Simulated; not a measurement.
# Molecular dynamics of ClFGeH₄

Input:

```yaml
crystal:
  periodic: [false, false, false]
  atoms:
    - { symbol: Ge, position_ang: [-0.123858, 0.0, -0.172645] }
    - { symbol: F, position_ang: [-0.082568, 2.0e-06, 1.883291] }
    - { symbol: H, position_ang: [1.400321, 0.0, -0.026372] }
    - { symbol: H, position_ang: [-0.58377, 1.320477, -0.747472] }
    - { symbol: H, position_ang: [-0.58377, -1.320476, -0.747472] }
    - { symbol: Cl, position_ang: [-2.546229, 0.0, 1.021759] }
    - { symbol: H, position_ang: [-1.069527, -2.0e-06, 1.97991] }
basis:
  gaussian: { orbitals: def2-SVP }
hamiltonian:
  xc: hf
md:
  timestep: 0.5
  n_steps: 200
  ensemble: nve
  temperature: 300.0
  initial_velocities: maxwell_boltzmann
  seed: 10496
```

Run as:

```bash
$ dft run input.yaml --threads 1 --pin off --max-ram 2048MiB --backend cpu --events-out ev --progress --plain --runs-dir out
```

It starts at the highest image of a converged band, a first-order saddle point between two minima.

Output, in part (one step line in 4, the closing report, with atoms numbered from 0):

```
md step     0: t =     0.00 fs  T =   300.0 K  F+E_penalty+E_count = -71732.42078181 eV  E_kin = 0.193890 eV  conserved = -71732.22689181 eV  (34 SCF iters)
md step     4: t =     2.00 fs  T =   251.2 K  F+E_penalty+E_count = -71732.38897158 eV  E_kin = 0.162365 eV  conserved = -71732.22660705 eV  (34 SCF iters)
md step     8: t =     4.00 fs  T =   198.6 K  F+E_penalty+E_count = -71732.35480272 eV  E_kin = 0.128382 eV  conserved = -71732.22642042 eV  (36 SCF iters)
md step    12: t =     6.00 fs  T =   191.6 K  F+E_penalty+E_count = -71732.35071741 eV  E_kin = 0.123831 eV  conserved = -71732.22688629 eV  (36 SCF iters)
md step    16: t =     8.00 fs  T =   129.0 K  F+E_penalty+E_count = -71732.30972399 eV  E_kin = 0.083353 eV  conserved = -71732.22637089 eV  (35 SCF iters)
md step    20: t =    10.00 fs  T =   123.1 K  F+E_penalty+E_count = -71732.30625806 eV  E_kin = 0.079569 eV  conserved = -71732.22668932 eV  (35 SCF iters)
md step    24: t =    12.00 fs  T =   131.8 K  F+E_penalty+E_count = -71732.31160627 eV  E_kin = 0.085155 eV  conserved = -71732.22645139 eV  (35 SCF iters)
md step    28: t =    14.00 fs  T =   186.3 K  F+E_penalty+E_count = -71732.34703692 eV  E_kin = 0.120399 eV  conserved = -71732.22663787 eV  (36 SCF iters)
md step    32: t =    16.00 fs  T =   231.9 K  F+E_penalty+E_count = -71732.37666226 eV  E_kin = 0.149869 eV  conserved = -71732.22679370 eV  (35 SCF iters)
md step    36: t =    18.00 fs  T =   244.8 K  F+E_penalty+E_count = -71732.38461225 eV  E_kin = 0.158219 eV  conserved = -71732.22639375 eV  (35 SCF iters)
md step    40: t =    20.00 fs  T =   297.6 K  F+E_penalty+E_count = -71732.41931192 eV  E_kin = 0.192370 eV  conserved = -71732.22694211 eV  (35 SCF iters)
md step    44: t =    22.00 fs  T =   268.1 K  F+E_penalty+E_count = -71732.39982801 eV  E_kin = 0.173302 eV  conserved = -71732.22652598 eV  (35 SCF iters)
md step    48: t =    24.00 fs  T =   257.9 K  F+E_penalty+E_count = -71732.39321418 eV  E_kin = 0.166654 eV  conserved = -71732.22656050 eV  (35 SCF iters)
md step    52: t =    26.00 fs  T =   265.7 K  F+E_penalty+E_count = -71732.39839650 eV  E_kin = 0.171727 eV  conserved = -71732.22666983 eV  (36 SCF iters)
md step    56: t =    28.00 fs  T =   285.2 K  F+E_penalty+E_count = -71732.41079875 eV  E_kin = 0.184324 eV  conserved = -71732.22647472 eV  (35 SCF iters)
md step    60: t =    30.00 fs  T =   337.2 K  F+E_penalty+E_count = -71732.44474406 eV  E_kin = 0.217930 eV  conserved = -71732.22681429 eV  (35 SCF iters)
md step    64: t =    32.00 fs  T =   360.3 K  F+E_penalty+E_count = -71732.45913206 eV  E_kin = 0.232877 eV  conserved = -71732.22625520 eV  (26 SCF iters)
md step    68: t =    34.00 fs  T =   478.9 K  F+E_penalty+E_count = -71732.53645353 eV  E_kin = 0.309523 eV  conserved = -71732.22693063 eV  (35 SCF iters)
md step    72: t =    36.00 fs  T =   544.3 K  F+E_penalty+E_count = -71732.57821644 eV  E_kin = 0.351813 eV  conserved = -71732.22640361 eV  (34 SCF iters)
md step    76: t =    38.00 fs  T =   638.2 K  F+E_penalty+E_count = -71732.63941125 eV  E_kin = 0.412462 eV  conserved = -71732.22694879 eV  (35 SCF iters)
md step    80: t =    40.00 fs  T =   696.6 K  F+E_penalty+E_count = -71732.67650616 eV  E_kin = 0.450227 eV  conserved = -71732.22627926 eV  (35 SCF iters)
md step    84: t =    42.00 fs  T =   841.1 K  F+E_penalty+E_count = -71732.77059588 eV  E_kin = 0.543615 eV  conserved = -71732.22698096 eV  (35 SCF iters)
md step    88: t =    44.00 fs  T =   939.3 K  F+E_penalty+E_count = -71732.83345101 eV  E_kin = 0.607095 eV  conserved = -71732.22635646 eV  (35 SCF iters)
md step    92: t =    46.00 fs  T =  1095.1 K  F+E_penalty+E_count = -71732.93472626 eV  E_kin = 0.707746 eV  conserved = -71732.22698032 eV  (35 SCF iters)
md step    96: t =    48.00 fs  T =  1245.0 K  F+E_penalty+E_count = -71733.03094901 eV  E_kin = 0.804613 eV  conserved = -71732.22633633 eV  (33 SCF iters)
md step   100: t =    50.00 fs  T =  1469.1 K  F+E_penalty+E_count = -71733.17667618 eV  E_kin = 0.949474 eV  conserved = -71732.22720251 eV  (34 SCF iters)
md step   104: t =    52.00 fs  T =  1610.8 K  F+E_penalty+E_count = -71733.26731015 eV  E_kin = 1.041051 eV  conserved = -71732.22625930 eV  (34 SCF iters)
md step   108: t =    54.00 fs  T =  1809.9 K  F+E_penalty+E_count = -71733.39688859 eV  E_kin = 1.169727 eV  conserved = -71732.22716166 eV  (35 SCF iters)
md step   112: t =    56.00 fs  T =  1953.5 K  F+E_penalty+E_count = -71733.48897491 eV  E_kin = 1.262540 eV  conserved = -71732.22643486 eV  (33 SCF iters)
md step   116: t =    58.00 fs  T =  2127.7 K  F+E_penalty+E_count = -71733.60252546 eV  E_kin = 1.375132 eV  conserved = -71732.22739332 eV  (34 SCF iters)
md step   120: t =    60.00 fs  T =  2187.6 K  F+E_penalty+E_count = -71733.64024439 eV  E_kin = 1.413846 eV  conserved = -71732.22639889 eV  (34 SCF iters)
md step   124: t =    62.00 fs  T =  2281.4 K  F+E_penalty+E_count = -71733.70152727 eV  E_kin = 1.474460 eV  conserved = -71732.22706692 eV  (34 SCF iters)
md step   128: t =    64.00 fs  T =  2317.6 K  F+E_penalty+E_count = -71733.72459845 eV  E_kin = 1.497885 eV  conserved = -71732.22671333 eV  (34 SCF iters)
md step   132: t =    66.00 fs  T =  2327.1 K  F+E_penalty+E_count = -71733.73124192 eV  E_kin = 1.504029 eV  conserved = -71732.22721312 eV  (33 SCF iters)
md step   136: t =    68.00 fs  T =  2252.4 K  F+E_penalty+E_count = -71733.68264671 eV  E_kin = 1.455739 eV  conserved = -71732.22690763 eV  (33 SCF iters)
md step   140: t =    70.00 fs  T =  2151.7 K  F+E_penalty+E_count = -71733.61746358 eV  E_kin = 1.390651 eV  conserved = -71732.22681243 eV  (34 SCF iters)
md step   144: t =    72.00 fs  T =  2034.0 K  F+E_penalty+E_count = -71733.54165068 eV  E_kin = 1.314605 eV  conserved = -71732.22704524 eV  (34 SCF iters)
md step   148: t =    74.00 fs  T =  1869.6 K  F+E_penalty+E_count = -71733.43479924 eV  E_kin = 1.208294 eV  conserved = -71732.22650543 eV  (34 SCF iters)
md step   152: t =    76.00 fs  T =  1780.9 K  F+E_penalty+E_count = -71733.37793050 eV  E_kin = 1.150973 eV  conserved = -71732.22695709 eV  (33 SCF iters)
md step   156: t =    78.00 fs  T =  1748.7 K  F+E_penalty+E_count = -71733.35639713 eV  E_kin = 1.130161 eV  conserved = -71732.22623582 eV  (34 SCF iters)
md step   160: t =    80.00 fs  T =  1856.2 K  F+E_penalty+E_count = -71733.42679379 eV  E_kin = 1.199690 eV  conserved = -71732.22710361 eV  (34 SCF iters)
md step   164: t =    82.00 fs  T =  1963.3 K  F+E_penalty+E_count = -71733.49499590 eV  E_kin = 1.268896 eV  conserved = -71732.22609957 eV  (33 SCF iters)
md step   168: t =    84.00 fs  T =  2192.8 K  F+E_penalty+E_count = -71733.64439952 eV  E_kin = 1.417237 eV  conserved = -71732.22716259 eV  (34 SCF iters)
md step   172: t =    86.00 fs  T =  2384.7 K  F+E_penalty+E_count = -71733.76776526 eV  E_kin = 1.541242 eV  conserved = -71732.22652363 eV  (33 SCF iters)
md step   176: t =    88.00 fs  T =  2588.1 K  F+E_penalty+E_count = -71733.90008837 eV  E_kin = 1.672668 eV  conserved = -71732.22742017 eV  (34 SCF iters)
md step   180: t =    90.00 fs  T =  2660.0 K  F+E_penalty+E_count = -71733.94574191 eV  E_kin = 1.719178 eV  conserved = -71732.22656407 eV  (33 SCF iters)
md step   184: t =    92.00 fs  T =  2715.9 K  F+E_penalty+E_count = -71733.98234338 eV  E_kin = 1.755288 eV  conserved = -71732.22705502 eV  (33 SCF iters)
md step   188: t =    94.00 fs  T =  2684.9 K  F+E_penalty+E_count = -71733.96199233 eV  E_kin = 1.735241 eV  conserved = -71732.22675115 eV  (34 SCF iters)
md step   192: t =    96.00 fs  T =  2615.5 K  F+E_penalty+E_count = -71733.91726801 eV  E_kin = 1.690372 eV  conserved = -71732.22689609 eV  (34 SCF iters)
md step   196: t =    98.00 fs  T =  2521.4 K  F+E_penalty+E_count = -71733.85635759 eV  E_kin = 1.629554 eV  conserved = -71732.22680387 eV  (34 SCF iters)
md step   200: t =   100.00 fs  T =  2434.4 K  F+E_penalty+E_count = -71733.79996108 eV  E_kin = 1.573369 eV  conserved = -71732.22659196 eV  (33 SCF iters)
Total energy: -71733.79996108 eV, -2636.1685256537 hartree
Atom 0 at    -0.344643    -0.024313    -0.507053 Å, force    -1.583022     0.897352     0.030159 eV/Å
Atom 1 at     0.246214     0.168577     3.578349 Å, force    -1.325924    -0.164105    -0.861725 eV/Å
Atom 2 at     0.370565    -1.346460    -0.345410 Å, force     0.003571    -0.104677     0.141551 eV/Å
Atom 3 at     0.407398     1.236353    -0.079565 Å, force     0.087830    -0.284225     0.274349 eV/Å
Atom 4 at    -0.828358     0.272221    -1.954268 Å, force     0.047245    -0.408018     0.460764 eV/Å
Atom 5 at    -2.276667    -0.047518     0.790439 Å, force     1.577428    -0.091781    -0.779268 eV/Å
Atom 6 at    -0.554901     0.083639     3.120501 Å, force     1.192872     0.155455     0.734170 eV/Å
Dipole moment:     0.210811    -0.083140    -0.613939 e Å
```

All steps were run. The conserved energy stayed within 0.12 meV per atom of its start (net change 0.043 meV per atom), so the integration is sound. The kinetic energy rose, since the run started high on the potential surface and went downhill. It ends in pieces (ClGeH3 + FH), so much of that is their flight and rotation, not heat. A run of 0.1 ps of so small a system gives no equilibrium averages. The orbitals stay closed-shell, which can raise the energy where a bond breaks towards radicals; this wasn't checked here.

Between its relaxed ends the band would form Ge1–Cl6, F2–H7 and break Ge1–F2, Cl6–H7. These pairs go: Ge1–Cl6 2.70 → 2.33 Å, F2–H7 0.99 → 0.93 Å, Ge1–F2 2.06 → 4.13 Å, Cl6–H7 1.76 → 2.90 Å. In the last frame they stand as after the step (other bonds may differ from the relaxed reactants and products). It ends as ClGeH3 + FH. Pairs count as bonded within 1.25 times the sum of covalent radii (0.12 Å more for H–H).

Last frame:

```xyz
7
Properties=species:S:1:pos:R:3
Ge -0.345 -0.024 -0.507
F 0.246 0.169 3.578
H 0.371 -1.347 -0.345
H 0.407 1.236 -0.080
H -0.828 0.272 -1.954
Cl -2.277 -0.048 0.790
H -0.555 0.084 3.120
```

Time of the run: 5.3 min on 1 thread of Arm Neoverse V1, with other jobs on the host, peak memory 0.16 GiB.
